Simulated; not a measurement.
Values are calculated unless marked as measured or tabulated.
Fractional charge and spin in the 6p shell of mendelevium: the spin-up occupation runs from 2 to 3 and the spin-down occupation from 2 to 3; the fullest corner is Md, [Hg] 5f(up 6.5, down 6.5) 7s2 6p(up 3, down 3). Level of theory: scalar-relativistic Kohn-Sham, PBEsol, spin-polarised, spherical densities, point nucleus (a radial shooting solver on a logarithmic mesh with Libxc functionals). Energy (eV) above the fullest corner. The planes named below are the two flat planes that join the four corners, with an edge along up + down = one added electron.

\begin{tabular}{lrrrrr}
down \ up & 2 & 2.25 & 2.5 & 2.75 & 3 \\ \hline
2 & 72.457 & 60.833 & 49.949 & 39.792 & 30.347 \\
2.25 & 60.833 & 49.995 & 39.881 & 30.479 & 21.772 \\
2.5 & 49.949 & 39.881 & 30.523 & 21.859 & 13.870 \\
2.75 & 39.792 & 30.479 & 21.859 & 13.913 & 6.621 \\
3 & 30.347 & 21.772 & 13.870 & 6.621 & 0.000 \\
\end{tabular}

Corners above the fullest one (they belong to Md+ and the next ion): (up 3, down 2) 30.347 eV, (up 2, down 3) 30.347 eV, (up 2, down 2) 72.457 eV. With half an added electron in each spin the energy lies 0.176 eV from the planes, and with half an added electron in spin up alone -1.453 eV. The planes are only a guide here: the flat-plane condition holds for ground states with one frontier orbital, while this shell lies below other occupied shells, so the corners above the fullest one are inner-hole states and not the ground states of those ions.

Time and hardware: 15 timed runs behind this needed 0.53 to 0.56 s of wall time each (median 0.55 s), on one thread (processor not recorded).
